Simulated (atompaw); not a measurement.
**Scattering properties, PAW (atompaw) potential for Br**

bromine (Br), PAW, made with atompaw 4.2.0.5 (PBE, scalar-relativistic). Core [Ar] 3d10, reference 4s2 4p5. Waves: 4s (bound): rc 1.80 bohr; 4s channel at 1.25 Ry: rc 1.15 bohr; 4p (bound): rc 1.80 bohr; 4p channel at 0.3 Ry: rc 1.80 bohr; 4d channel at 0.1 Ry: rc 1.60 bohr. Local part: vpsmatchnc scheme with l = 3 at 0 Ry, radius 1.60 bohr. Core correction: smooth core density matched at 1.65 bohr. Augmentation charge: sinc compensation charge, radius 1.60 bohr; PAW radius 1.80 bohr; waves and projectors: custom rrkj vanderbiltortho.

The phase is arctan(r·u′/u) with u = r·R(r), unwrapped; energies in Ry, scanned from -3 to 5 Ry. A pole is an energy at which the radial function vanishes at the test radius. The pseudo phase is shifted by a multiple of π to meet the all-electron one at the reference energy, and phase errors are pseudo minus all-electron; the curves can meet again beyond the range given. Levels narrower than the energy grid can be missing from the lists of poles.

**Question.** For each channel, where are the poles, and over which energies does the pseudopotential scatter like the atom?

**Answer.**

```json
{"channel": "s", "radius (bohr)": "1.81", "reference energy (Ry)": "-1.48", "poles, all-electron": "1.40", "poles, pseudo": "1.40", "unbroken range about the reference energy with phases within 0.05 rad": "the whole range", "phase error 1 Ry above the reference energy (rad)": "-0.000"}
{"channel": "p", "radius (bohr)": "1.81", "reference energy (Ry)": "-0.58", "poles, all-electron": "3.23", "poles, pseudo": "3.21", "unbroken range about the reference energy with phases within 0.05 rad": "the whole range", "phase error 1 Ry above the reference energy (rad)": "-0.000"}
{"channel": "d", "radius (bohr)": "1.81", "reference energy (Ry)": "0.10", "poles, all-electron": "none", "poles, pseudo": "4.22", "unbroken range about the reference energy with phases within 0.05 rad": "below 1.2", "phase error 1 Ry above the reference energy (rad)": "-0.031"}
```

Note: ghost state, extra bound levels that the all-electron valence spectrum of the same l lacks: s at -169.7 eV. A true bound ghost makes a file unfit for plane-wave use.

Phases in the s channel:

```json
{"E (Ry)": "-3.00", "all-electron": "0.830", "pseudo": "0.829"}
{"E (Ry)": "-2.52", "all-electron": "0.516", "pseudo": "0.516"}
{"E (Ry)": "-2.04", "all-electron": "-0.065", "pseudo": "-0.066"}
{"E (Ry)": "-1.56", "all-electron": "-0.708", "pseudo": "-0.708"}
{"E (Ry)": "-1.08", "all-electron": "-1.085", "pseudo": "-1.085"}
{"E (Ry)": "-0.60", "all-electron": "-1.281", "pseudo": "-1.282"}
{"E (Ry)": "-0.12", "all-electron": "-1.395", "pseudo": "-1.395"}
{"E (Ry)": "0.36", "all-electron": "-1.470", "pseudo": "-1.470"}
{"E (Ry)": "0.84", "all-electron": "-1.524", "pseudo": "-1.524"}
{"E (Ry)": "1.32", "all-electron": "-1.565", "pseudo": "-1.565"}
{"E (Ry)": "1.80", "all-electron": "-1.599", "pseudo": "-1.599"}
{"E (Ry)": "2.28", "all-electron": "-1.629", "pseudo": "-1.629"}
{"E (Ry)": "2.76", "all-electron": "-1.656", "pseudo": "-1.657"}
{"E (Ry)": "3.24", "all-electron": "-1.683", "pseudo": "-1.683"}
{"E (Ry)": "3.72", "all-electron": "-1.709", "pseudo": "-1.710"}
{"E (Ry)": "4.20", "all-electron": "-1.736", "pseudo": "-1.739"}
{"E (Ry)": "4.68", "all-electron": "-1.766", "pseudo": "-1.772"}
```

The atompaw run behind this took 7 s of wall time on one thread (processor not recorded).
